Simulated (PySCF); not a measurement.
Molecule: SMILES COB(OC)[C@@H]1CN1, C$_{4}$H$_{10}$BNO$_{2}$.

Bonds (- single, = double, # triple, : aromatic): C1-O2, O2-B3, B3-O4, O4-C5, B3-C6, C6-C7, C7-N8, N8-C6. C1 carries H9, H10, H11; C5 carries H12, H13, H14; C6 carries H15; C7 carries H16, H17; N8 carries H18. Stereochemistry as in COB(OC)[C@@H]1CN1. H17 is cis to B3 on the ring; H16 is trans to B3 on the ring.

Frames of a GFN2-xTB Langevin trajectory at 400 K; GIAO PBE0/pcSseg-1 shieldings in PySCF 2.14, gas phase, non-relativistic; equivalent atoms averaged within each frame.

References, each an isolated molecule treated in the same way: TMS for 13C (σref 186.93), 1H (σref 31.72); 17O (σref 336.08) vs H2O; 11B (σref 100.07) vs BF3·OEt2; 15N (σref 267.73) vs NH3. The references are static minima.

How do the shifts (ppm) fluctuate along the trajectory?

## Answers


```
         time (fs)  C1/C5    C7    C6  O2/O4    B3    N8  H9/H10/H11/H12/H13/H14   H17   H15   H16
               250   57.5  23.6  11.0  102.9  30.6  13.8                    4.29  2.47  1.18  0.65
               425   56.7  25.1  20.4  105.9  27.9  20.8                    4.04  1.95  1.11  2.24
               625   52.1  20.3  27.8   92.5  26.2  23.3                    3.83  0.41  2.68  2.52
               800   51.9  27.5  14.7   95.5  31.4  34.1                    3.61  1.77  0.72  2.57
              1000   61.1  23.3  13.1  117.8  32.5  11.8                    4.51  1.66  0.64  1.04
    mean of frames   55.9  24.0  17.4  102.9  29.7  20.8                    4.06  1.65  1.26  1.81
standard deviation    3.9   2.6   6.8    9.9   2.6   8.9                    0.36  0.76  0.83  0.90
```

5 frames give an uncertainty of the mean of about the standard deviation over 2.2 at best, since frames this close in time may not be independent; classical motion lacks zero-point vibration, and the reference would need the same averaging.

Time and hardware: 5 timed runs behind this (PBE0/pcSseg-1 NMR shielding; inputs of 18 atoms) needed 22 to 31 s of wall time each (median 23 s), on one thread of Arm Neoverse V1. The hosts were shared, so the times are rough.
